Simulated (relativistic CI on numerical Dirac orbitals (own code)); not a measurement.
Method of calculation: Dirac-Coulomb-Breit CI, separate exchange-only KLI orbitals for each configuration, model QED (radiative potential, 1s self-energy scaled to tabulated hydrogen-like ionisation energies), unscaled Slater integrals (own radial code, finite nucleus).

The strongest absorption lines from the ground level of an ion, among the configurations computed and to levels below about 6950 eV (vacuum wavelength in nm, gf): 0.20422 (3.6), 0.24571 (0.68), 0.24584 (0.6), 0.24618 (0.5), 0.49496 (1.8), 0.49587 (0.46), 1.4196 (1.2), 1.4317 (0.71).

(1) Which ion is it?
A. Db⁸⁶⁺
B. Db⁸⁴⁺
C. Db⁸⁸⁺
D. Cf⁷⁹⁺

## Answers

(1) A. Db⁸⁶⁺ has 19 electrons and the ground level 3s2 3p6 3d 2D_3/2; the strongest line goes to 3s2 3p6 4f 2F°_5/2. The pattern of lines fixes the number of electrons, and along that sequence the line energies rise steadily with the charge (about as its square where n changes within one kind of shell, about linearly where n is kept but much faster in heavy ions where fine structure, which grows about as Z⁴, sets the gap, and irregularly where shells cross), which fixes Z. Configurations outside the model, such as inner-shell arrays, can give stronger lines. At this charge energies of transitions that change n are usually good to better than 1 %, and those within a shell (Δn = 0) to a few per cent.

LS names give the leading component of a level, which can be under half, so a name can repeat, a term be missing and a line seem to break the LS rules.

The calculation behind this took 0.5 s of wall time on one thread of Arm Neoverse V2. The host was shared with other jobs, which can slow a run.
